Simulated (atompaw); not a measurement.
**How hard is this Lr (Z = 103) PAW (atompaw) potential?**

```
Element                 : Lr
Generator               : atompaw 4.2.0.5
Type                    : PAW
Functional              : PBE
Relativity              : non-relativistic
Frozen core             : [Xe] 4f14 5d10 5f14
Valence charge          : 11
Reference configuration : 6s2 6p6 6d1 7s2 7p0
Partial waves           : 6s (bound); 7s (bound); 6p (bound); 7p (bound, empty); 6d (bound); 6d channel at 2.75 Ry
Local potential         : bessel scheme, radius 2.30 bohr
Core correction         : smooth core density matched at 1.95 bohr
Augmentation charge     : sinc compensation charge, radius 2.25 bohr; PAW radius 2.85 bohr; waves and projectors: bloechl
```

The pseudo-atom Hamiltonian at the reference potential is diagonalised in spherical Bessel functions j_l(qr) that vanish at 20 bohr, with q² up to the cutoff. All-electron valence levels (Ry): 6s -3.2886, 7s -0.2771, 6p -1.9802, 7p -0.1063, 6d -0.2393.

Question: How do the lowest levels (Ry) of each channel move with the cutoff, and are there ghosts?

Answer:

```
cutoff (Ry)     s #1     s #2    s #3     p #1     p #2     d #1    f #1  Σ f·Δε (mRy)
          8  -3.2655  -0.2759  0.0013  -1.8970  -0.0959  -0.2101  0.0919         577.2
         10  -3.2817  -0.2770  0.0012  -1.9451  -0.1014  -0.2278  0.0918         236.6
         12  -3.2867  -0.2771  0.0011  -1.9672  -0.1043  -0.2355  0.0918          85.5
         15  -3.2881  -0.2771  0.0011  -1.9779  -0.1059  -0.2382  0.0918          16.2
         21  -3.2886  -0.2771  0.0011  -1.9800  -0.1062  -0.2392  0.0918           1.4
         25  -3.2886  -0.2771  0.0011  -1.9802  -0.1062  -0.2392  0.0918           0.2
         30  -3.2886  -0.2771  0.0011  -1.9803  -0.1062  -0.2392  0.0918           0.0
         35  -3.2886  -0.2771  0.0011  -1.9803  -0.1062  -0.2393  0.0918           0.0
        400  -3.2886  -0.2771  0.0011  -1.9803  -0.1062  -0.2393  0.0918           0.0
```

Result: no extra level below or beside the all-electron valence levels (s, p, d, f tested); 10 mRy is reached at 18 Ry and 1 mRy at 25 Ry.

The atompaw run behind this needed 2.7 s of wall time on one thread (processor not recorded).
